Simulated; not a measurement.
A set of 12 reactions (group exchange), with CCSD(T)/CBS values in kJ/mol:

```json
{"reaction": "`B[SiH2][CH2][GeH3]` + `CC(C)=CCl` → `B/C(C)=C/Cl` + `C[SiH2][CH2][GeH3]`", "ΔE": "-87.3"}
{"reaction": "`CCCBO` + `BC#CC` → `BC#CBO` + `CCCC`", "ΔE": "-26.9"}
{"reaction": "`CC[Te][SiH3]` + `C[SiH3]` → `C[SiH2][Te][SiH3]` + `CC`", "ΔE": "-104.1"}
{"reaction": "`CC(C)[S][Al]([CH3])[CH3]` + `COB(O)O` → `[CH3][Al]([CH3])[O]B(O)O` + `CSC(C)C`", "ΔE": "-80.8"}
{"reaction": "`CC(C)(C)CS` + `C#COC` → `C#COCCS` + `CC(C)C`", "ΔE": "-1.4"}
{"reaction": "`CCCCBr` + `CBO` → `CCB(C)O` + `CCBr`", "ΔE": "-36.4"}
{"reaction": "`CCC#CCCC` + `BC` → `CBC#CCC` + `CCC`", "ΔE": "-84.3"}
{"reaction": "`CSC#C[SeH]` + `C[O][GeH]([F])[Cl]` → `C[O][Ge]([F])([Cl])[SeH]` + `C#CSC`", "ΔE": "-100.3"}
{"reaction": "`CCB[SeH]` + `CC(C)S` → `CCC(C)(C)S` + `B[SeH]`", "ΔE": "28.8"}
{"reaction": "`O[SiH](F)N[SiH3]` + `C[SiH2]O` → `C[Si@H](O)[Si@H](O)F` + `N[SiH3]`", "ΔE": "103.7"}
{"reaction": "`COB(O)OC` + `BCCO` → `BCC(C)O` + `COB(O)O`", "ΔE": "-74.6"}
{"reaction": "`BC(C)CO` + `C[SiH]1CO1` → `B[SiH]1CO1` + `CC(C)CO`", "ΔE": "61.4"}
```

Program: an electronic-structure code. Geometries: PBE0-D4/def2-TZVP. ΔE: electronic, gas phase. CCSD(T)/CBS is the MP2 limit (def2-TZVPP, def2-QZVPP) plus CCSD(T) − MP2 in def2-TZVPP, frozen cores. This one scheme is used for every species. DFT in def2-TZVPP. B3LYP here is the variant with VWN-RPA as its local correlation; programs differ in this. Elements past krypton have def2 core potentials. For Br, Ge, Se, Te outer-core shells are correlated without core-valence functions, which leaves a few kJ/mol of doubt a bond. Scalar relativity is left out up to krypton. One conformer a species, not always the lowest. Close contacts that the SMILES don't draw, and that count in the energies: O···B 1.76 Å in `BC(C)CO`.

**Question.** Give the mean, mean absolute and largest difference (level minus CCSD(T)/CBS, kJ/mol) for: PBE-D4, r2SCAN-D4, B2PLYP, PBE, r2SCAN, B3LYP, HF/def2-TZVPP, SCS-MP2/def2-TZVPP, CCSD/def2-TZVPP, HF/def2-QZVPP, SCS-MP2/def2-QZVPP, HF/CBS(def2), MP2/CBS(def2), CCSD/CBS(def2). (Estimate.)

**Answer.** The calculation gave: 
```tsv
level	mean	mean absolute	largest
PBE-D4	-0.7	7.4	-26.0
r2SCAN-D4	-1.1	5.1	-10.0
B2PLYP	0.3	4.2	9.6
PBE	-0.3	8.9	-25.4
r2SCAN	-1.1	5.5	-11.2
B3LYP	0.1	7.5	18.4
HF/def2-TZVPP	1.2	8.6	-18.7
SCS-MP2/def2-TZVPP	2.2	3.3	8.1
CCSD/def2-TZVPP	1.5	2.0	4.4
HF/def2-QZVPP	1.4	9.0	-19.0
SCS-MP2/def2-QZVPP	1.6	2.8	7.8
HF/CBS(def2)	1.4	9.0	-19.0
MP2/CBS(def2)	-0.1	4.6	10.1
CCSD/CBS(def2)	0.2	1.6	3.4
```

The largest T1 diagnostic in the set is 0.018, for `B[SiH]1CO1` (customary mark 0.02).

CCSD(T)/CBS is a level of theory with its own doubt, and the functionals carry their triple-zeta basis error, so these figures describe this set and don't rank the functionals.

Wall times of runs on species here (5 to 20 atoms): PBE-D4/def2-TZVPP single point (47 runs), 0.65 to 17 s each on 2 to 4 threads, plus one NVIDIA H100 GPU for 8 of the runs; r2SCAN-D4/def2-TZVPP single point (47 runs), 1.1 to 20 s each on 2 to 4 threads, plus one NVIDIA H100 GPU for 8 of the runs; CCSD(T)/def2-TZVPP single point (47 runs), 3.6 s to 20 min each on 2 to 4 threads, plus one NVIDIA H100 GPU for 10 of the runs; PBE0-D4/def2-TZVP vibrational analysis (28 runs), 15 s to 5.2 min each on 2 to 4 threads, plus one NVIDIA H100 GPU for 2 of the runs. They ran on various AMD EPYC, Arm Neoverse and Intel Xeon processors (where recorded). Some hosts and some GPUs were shared with other jobs. The program was a development build.
